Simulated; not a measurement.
Reactions of `O[SiH2]I`.

Program: an electronic-structure code. Geometries: PBE0-D4/def2-TZVP. ΔE: electronic, gas phase. CBS: MP2 limit from def2 TZ/QZ plus the TZ coupled-cluster correction, frozen cores. This one scheme is used for every species. Functionals use def2-TZVPP. Elements past krypton have def2 core potentials. For Ga, Ge, I, Sn outer-core shells are correlated without core-valence functions, which leaves a few kJ/mol of doubt a bond. Scalar relativity is left out up to krypton. Each species was taken in one conformer, which may not be the lowest.

```json
{"reaction": "`O[SiH2]I` + `[NH2][GaH][OH]` → `[NH2][GaH][O][SiH2]O` + HI", "HF/CBS(def2) (kJ/mol)": "-53", "ωB97X-V (kJ/mol)": "-44", "MP2/CBS(def2) (kJ/mol)": "-33", "r2SCAN-D4 (kJ/mol)": "-41", "CCSD(T)/CBS(def2) (kJ/mol)": "-41"}
{"reaction": "`O[SiH2]I` + `N=C=O` → `O=C=N[SiH2]O` + HI", "HF/CBS(def2) (kJ/mol)": "-28", "ωB97X-V (kJ/mol)": "-13", "MP2/CBS(def2) (kJ/mol)": "-6", "r2SCAN-D4 (kJ/mol)": "-8", "CCSD(T)/CBS(def2) (kJ/mol)": "-10"}
{"reaction": "`O[SiH2]I` + `N[SiH2]OBF` → `N[SiH2]I` + `O[SiH2]OBF`", "HF/CBS(def2) (kJ/mol)": "-6", "ωB97X-V (kJ/mol)": "-4", "MP2/CBS(def2) (kJ/mol)": "-5", "r2SCAN-D4 (kJ/mol)": "-5", "CCSD(T)/CBS(def2) (kJ/mol)": "-5"}
{"reaction": "`O[SiH2]I` + `B[CH2][GeH3]` → `O[SiH2][CH2][GeH3]` + `BI`", "HF/CBS(def2) (kJ/mol)": "39", "ωB97X-V (kJ/mol)": "36", "MP2/CBS(def2) (kJ/mol)": "37", "r2SCAN-D4 (kJ/mol)": "39", "CCSD(T)/CBS(def2) (kJ/mol)": "34"}
{"reaction": "`O[SiH2]I` + `CCBB[SiH3]` → `CC[SiH2]I` + `OBB[SiH3]`", "HF/CBS(def2) (kJ/mol)": "-23", "ωB97X-V (kJ/mol)": "-28", "MP2/CBS(def2) (kJ/mol)": "-27", "r2SCAN-D4 (kJ/mol)": "-22", "CCSD(T)/CBS(def2) (kJ/mol)": "-28"}
{"reaction": "`O[SiH2]I` + `CC(O)(F)F` → `O[SiH2]C(O)(F)F` + `CI`", "HF/CBS(def2) (kJ/mol)": "166", "ωB97X-V (kJ/mol)": "153", "MP2/CBS(def2) (kJ/mol)": "160", "r2SCAN-D4 (kJ/mol)": "157", "CCSD(T)/CBS(def2) (kJ/mol)": "153"}
{"reaction": "`O[SiH2]I` + `[Cl][Sn][Cl]` → `Cl[SiH2]I` + `[OH][Sn][Cl]`", "HF/CBS(def2) (kJ/mol)": "91", "ωB97X-V (kJ/mol)": "70", "MP2/CBS(def2) (kJ/mol)": "68", "r2SCAN-D4 (kJ/mol)": "72", "CCSD(T)/CBS(def2) (kJ/mol)": "69"}
{"reaction": "`O[SiH2]I` + `C=C[Si](C)(F)Cl` → `C=C[SiH2]I` + `C[Si](O)(F)Cl`", "HF/CBS(def2) (kJ/mol)": "-22", "ωB97X-V (kJ/mol)": "-19", "MP2/CBS(def2) (kJ/mol)": "-20", "r2SCAN-D4 (kJ/mol)": "-20", "CCSD(T)/CBS(def2) (kJ/mol)": "-20"}
{"reaction": "`O[SiH2]I` + HCl → `Cl[SiH2]I` + H₂O", "HF/CBS(def2) (kJ/mol)": "12", "ωB97X-V (kJ/mol)": "4", "MP2/CBS(def2) (kJ/mol)": "-4", "r2SCAN-D4 (kJ/mol)": "4", "CCSD(T)/CBS(def2) (kJ/mol)": "0"}
{"reaction": "`O[SiH2]I` + `F[SiH2]O[SiH](F)F` → `O[SiH](I)[SiH2]F` + `O[SiH](F)F`", "HF/CBS(def2) (kJ/mol)": "171", "ωB97X-V (kJ/mol)": "135", "MP2/CBS(def2) (kJ/mol)": "144", "r2SCAN-D4 (kJ/mol)": "133", "CCSD(T)/CBS(def2) (kJ/mol)": "139"}
```

Largest T1 diagnostic: 0.018, for `N=C=O`.

Wall times of runs on species here (2 to 15 atoms): PBE0-D4/def2-TZVPP single point (29 runs), 0.2 to 14 s each on 2 to 4 threads, plus one NVIDIA H100 GPU for one of the runs; r2SCAN-D4/def2-TZVPP single point (29 runs), 0.45 to 20 s each on 2 to 4 threads, plus one NVIDIA H100 GPU for one of the runs; wB97X-V/def2-TZVPP single point (29 runs), 0.5 to 16 s each on 2 to 4 threads, plus one NVIDIA H100 GPU for one of the runs; PBE0-D4/def2-TZVP relaxation (29 runs), 0.65 s to 2.7 min each on 2 to 4 threads, plus one NVIDIA H100 GPU for one of the runs; CCSD(T)/def2-TZVPP single point (29 runs), 0.25 s to 12 min each on 2 to 4 threads, plus one NVIDIA H100 GPU for one of the runs; PBE0-D4/def2-TZVP vibrational analysis (23 runs), 0.8 s to 4.9 min each on 2 to 4 threads. They ran on various AMD EPYC, Arm Neoverse and Intel Xeon processors (where recorded). Some hosts and some GPUs were shared, and the program was a development build.
